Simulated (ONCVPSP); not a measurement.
# PBEsol ONCV dataset for Bk (Z = 97), scalar-relativistic all-electron reference.

ONCVPSP 4.0.1 input, shortened (lines: element, Z, core and valence counts, functional; n l f; lmax; l rc ep ncon nbas qcut; lloc lpopt rc5 dvloc0; l nproj debl; icmod fcfact rcfact), PBEsol, scalar-relativistic:

```
  Bk 97.00   13    4  -116133      upf
    1    0    2.00
    2    0    2.00
    2    1    6.00
    3    0    2.00
    3    1    6.00
    3    2   10.00
    4    0    2.00
    4    1    6.00
    4    2   10.00
    4    3   14.00
    5    0    2.00
    5    1    6.00
    5    2   10.00
    5    3    9.00
    6    0    2.00
    6    1    6.00
    7    0    2.00
    3
    0    2.45    0.00    4    7    5.20
    1    2.15    0.00    4    8    8.00
    2    2.15    0.45    3    8    5.00
    3    1.70    0.00    4    8   11.40
    4    5    1.55    2.00
    0    2    3.80
    1    2    0.30
    2    1    3.50
    3    2    3.60
    3    2.75    1.35
```

In the p channel the program set the typed energies aside and used -0.874, 0.250 Ha. In the d channel the program set the typed energies aside and used 0.050 Ha.

All-electron outer shells of the reference configuration (PBEsol, scalar-relativistic, ld1.x):

```json
{"shell": "6s", "level (eV)": "-54.53", "outermost node (bohr)": "0.70", "outermost maximum (bohr)": "1.21"}
{"shell": "6p", "level (eV)": "-23.78", "outermost node (bohr)": "0.80", "outermost maximum (bohr)": "1.47"}
{"shell": "7s", "level (eV)": "-3.97", "outermost node (bohr)": "1.59", "outermost maximum (bohr)": "3.32"}
{"shell": "5f", "level (eV)": "-3.60", "outermost node (bohr)": "0.39", "outermost maximum (bohr)": "0.89"}
```

Question: Does the generator finish with these settings?

Answer: Yes, a potential is produced and its reference levels are reproduced.

Question: Estimate the cutoffs (Ha) at which the residual kinetic energy of the hardest occupied pseudo-wave falls to 1 and 0.1 mHa per electron.

Answer: 46 Ha and 52 Ha.

Question: Does the potential have ghost states?

Answer: No bound ghost flagged; GHOST(+) flagged for s at 67.7 eV, p at 208.7 eV.

Question: Which valence shell sets the plane-wave cutoff?

Answer: 5f: 46 Ha for 1 mHa per electron, against 17 Ha for 6p.

Its largest configuration-test error is -13 meV (5f9 6s2 6p6 7s0). 2 of 4 tests not solved or not reliable.

Cost: the ONCVPSP run behind this took 6.3 s of wall time on one thread (processor not recorded).
